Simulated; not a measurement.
Gas-phase electronic energies from the program, PBE0-D4/def2-TZVP geometries. CBS: MP2 limit from def2 TZ/QZ plus the TZ coupled-cluster correction, frozen cores. This one scheme is used for every species. DFT in def2-TZVPP. Each species was taken in one conformer, which may not be the lowest.

Consider the ligand exchange at the Si–C bond: `[BH2][AlH][CH2][SiH3]` + `B1CN1` → `[SiH3]N1BC1` + `[BH2][AlH][CH3]`.

`[BH2][AlH][CH2][SiH3]`:

```xyz
12

B     0.153    2.379   -1.194
Al   -0.787    0.494   -0.962
C     0.202   -1.077   -0.334
Si    0.229   -1.232    1.525
H     0.227    3.182   -0.305
H     0.653    2.740   -2.224
H    -2.342    0.315   -1.270
H     1.240   -1.041   -0.680
H    -0.263   -1.981   -0.744
H    -1.158   -1.250    2.068
H     0.929   -0.062    2.128
H     0.917   -2.467    1.993
```

`B1CN1`:

Z-matrix (Å, degrees):
```
C
N 1 1.467
B 1 1.562 2 52.5
H 1 1.090 2 116.6 3 110.6
H 1 1.090 2 116.6 3 -110.6
H 2 1.002 1 135.2 3 180.0
H 3 1.183 1 155.2 2 -180.0
```

`[SiH3]N1BC1`:

```xyz
10

Si    1.033   -0.900   -0.734
N    -0.192   -0.135    0.197
B    -1.222    0.025    1.069
C    -0.680    1.274    0.353
H     2.360   -0.323   -0.393
H     1.017   -2.353   -0.435
H     0.781   -0.674   -2.182
H    -1.931   -0.570    1.805
H     0.012    1.959    0.838
H    -1.178    1.697   -0.518
```

`[BH2][AlH][CH3]`:

Cartesian coordinates in Å:
```
B 1.686 -0.884 0.701
Al 0.221 0.597 0.313
C -1.397 0.261 -0.741
H 1.646 -1.609 1.659
H 2.635 -1.073 -0.011
H 0.425 2.065 0.915
H -1.424 -0.723 -1.213
H -2.281 0.348 -0.099
H -1.511 1.018 -1.524
```

```json
{"level": "BLYP-D4", "ΔE (kJ/mol)": "-63.1"}
{"level": "PBE-QIDH", "ΔE (kJ/mol)": "-57.2"}
{"level": "PBE0", "ΔE (kJ/mol)": "-53.4"}
{"level": "CCSD(T)/def2-SVP", "ΔE (kJ/mol)": "-53.3"}
{"level": "CCSD/def2-TZVPP", "ΔE (kJ/mol)": "-61.1"}
{"level": "MP2/def2-QZVPP", "ΔE (kJ/mol)": "-62.0"}
{"level": "HF/CBS(def2)", "ΔE (kJ/mol)": "-76.0"}
{"level": "CCSD/CBS(def2)", "ΔE (kJ/mol)": "-61.1"}
```

What does CCSD(T)/CBS give? (An estimate is asked.)

The calculation gave: -59.3 kJ/mol. The listed levels differ from it by -3.8, 2.1, 5.9, 6.0, -1.8, -2.7, -16.7, -1.8 kJ/mol.

Largest T1 diagnostic among the species: 0.013.

Leaving LDA and LC-ωPBE aside and taking each functional with its dispersion term where it has one, the values, not all of them listed here, spread over 14.6 kJ/mol, from BHLYP-D4 to PBE-D4. LDA lies +5.0 kJ/mol from PBE without D4. From BLYP to BHLYP (50 % exact exchange), in def2-TZVPP and without D4, ΔE moves by −3.5 kJ/mol.

CCSD(T)/CBS has its own doubt, a few kJ/mol and more with outer-core shells, so smaller differences from it don't rank the levels.

Wall times of runs on species here (7 to 12 atoms): CCSD(T)/def2-SVP single point (4 runs), 0.65 to 3.8 s each; PBE-D4/def2-TZVPP single point (4 runs), 1 to 3.9 s each; PBE0-D4/def2-TZVPP single point (4 runs), 1.1 to 4.3 s each; PBE0-D4/def2-TZVP relaxation (4 runs), 7 to 26 s each; CCSD(T)/def2-TZVPP single point (4 runs), 8 s to 9.5 min each; CCSD(T)/def2-QZVPP single point, 8.6 min. They ran on 2 threads of various Arm Neoverse and Intel Xeon processors. The hosts were shared with other jobs. The program was a development build.
